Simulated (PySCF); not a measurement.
C₈H₁₁F.
Numbering: `[CH2:1]=[CH:2][CH2:3][C@@:4]1([CH2:5][F:6])[C@@H:7]2[CH2:8][C@H:9]12`

Structure used (GFN2-xTB), in Å, numbered top down from 1:
```
atom  x, y, z in Å
C1    -2.699   -1.411    0.399
C2    -1.662   -0.743    0.867
C3    -0.233   -1.078    0.566
C4     0.472    0.077   -0.139
C5    -0.073    0.279   -1.540
F6     0.285   -0.783   -2.343
C7     0.905    1.231    0.720
C8     2.034    1.733   -0.124
C9     1.924    0.277    0.192
H10   -2.577   -2.268   -0.243
H11   -3.712   -1.139    0.642
H12   -1.809    0.118    1.506
H13   -0.184   -1.967   -0.067
H14    0.288   -1.293    1.503
H15    0.306    1.177   -2.032
H16   -1.168    0.300   -1.521
H17    0.600    1.512    1.706
H18    2.815    2.281    0.389
H19    1.860    2.098   -1.127
H20    2.624   -0.392    0.645
```

Definitions: NICS(0) = −σiso at the ring centroid; NICS(1) = −σiso and NICS(1)zz = −σzz at ±1 Å along the ring normal z. Level: GIAO PBE0/pcSseg-1 (PySCF, non-relativistic, gas phase) on the GFN2-xTB geometry, one conformer.

Ring bond lengths (Å), with Mayer bond orders in brackets: C4–C7 1.502 (0.93), C7–C9 1.492 (0.77), C9–C4 1.502 (0.95); C7–C8 1.496 (0.98), C8–C9 1.494 (0.99), C9–C7 1.492 (0.77).

Question: What do the NICS probes read (ppm)?

Answer: 
| ring | type | NICS(0) | NICS(1), two faces | NICS(1)zz, two faces | rms pucker (Å) | centre to ring atoms, mean (Å) |
| --- | --- | --- | --- | --- | --- | --- |
| C4–C7–C9 | 3-membered carbocycle; formal bonds all single | -46.1 | -12.4 / -7.0 | -17.9 / -20.5 | 0.00 | 0.87 |
| C7–C8–C9 | 3-membered carbocycle; formal bonds all single | -45.7 | -7.7 / -12.3 | -22.9 / -22.2 | 0.00 | 0.86 |

Question: What do they say, and how far can they be read as aromaticity?

Answer: 
- C4–C7–C9: mean NICS(1)zz -19.2 ppm, shielded. C4, C7, C9 have four or more neighbours, and the NICS criterion for π rings isn't applied. NICS(0) lies 36 ppm below the mean NICS(1).
- C7–C8–C9: mean NICS(1)zz -22.6 ppm, shielded. C7, C8, C9 have four or more neighbours, so the value isn't read as a sign of a π ring current. NICS(0) lies 36 ppm below the mean NICS(1).

Question: List the ring angles and the Hirshfeld charges of the ring atoms.

Answer: 
- C4–C7–C9: C4 59.5° (+0.009 e), C7 60.2° (-0.056 e), C9 60.2° (-0.053 e); sum 180.0° against 180° for a flat convex ring.
- C7–C8–C9: C7 60.0° (-0.056 e), C8 59.9° (-0.080 e), C9 60.1° (-0.053 e); sum 180.0° against 180° for a flat convex ring.

Timing: the PBE0/pcSseg-1 NMR shielding run behind this (20 atoms in its input) took 74 s on one thread of Arm Neoverse N1, with a peak memory of 0.94 GiB. The host was shared with other jobs, which can slow a run.
